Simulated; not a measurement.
Results of a calculation; reference values are marked as such.
All-electron atom: Md XLVIII in [Kr] 4d10 4f8.

Level of theory: scalar-relativistic Kohn-Sham, PBEsol, spin-polarised, spherical densities, finite nucleus; open shells are filled with parallel spins first (spin-orbit coupling, left out, can overturn this in heavy ions); Fermi nuclear charge, rms radius 5.89 fm (estimated from 0.836 A^(1/3) + 0.57 fm) (a radial shooting solver on a logarithmic mesh with Libxc functionals).

Energy parts (eV):
part                       energy
total                  -931299.55
kinetic                1151841.99
electron-nucleus      -2292126.07
Hartree                 221745.73
exchange-correlation    -12761.20

Orbitals (lengths in bohr, moments of r in powers of bohr):
orbital  occ.  eigenvalue (eV)      <r>
1s up       1        -148211.9  0.01181
1s down     1        -148211.9  0.01181
2s up       1        -30394.49  0.04950
2s down     1        -30394.00  0.04950
2p up       3        -24727.89  0.04750
2p down     3        -24727.40  0.04749
3s up       1        -9367.052   0.1277
3s down     1        -9356.804   0.1276
3p up       3        -7821.861   0.1340
3p down     3        -7810.581   0.1338
3d up       5        -6678.624   0.1224
3d down     5        -6669.714   0.1222
4s up       1        -3839.159   0.2666
4s down     1        -3824.545   0.2668
4p up       3        -3311.232   0.2874
4p down     3        -3297.974   0.2878
4d up       5        -2865.547   0.2908
4d down     5        -2852.369   0.2914
4f up       7        -2447.730   0.2711
4f down     1        -2431.947   0.2718
5s up       0        -2041.166   0.4812
5s down     0        -2034.480   0.4822
5p up       0        -1823.572   0.5181
5p down     0        -1817.852   0.5193

The highest occupied level is 4f down at -2431.9 eV. For comparison, the ionisation energy in NIST's Atomic Spectra Database is 2390 eV (theoretical). In exact Kohn-Sham theory the highest level is minus the ionisation energy, but local and semilocal functionals leave it too shallow, through self-interaction and a potential that decays too fast; potentials with the right tail come closer.

The calculation behind this needed 0.21 s (wall time) on one thread (processor not recorded).
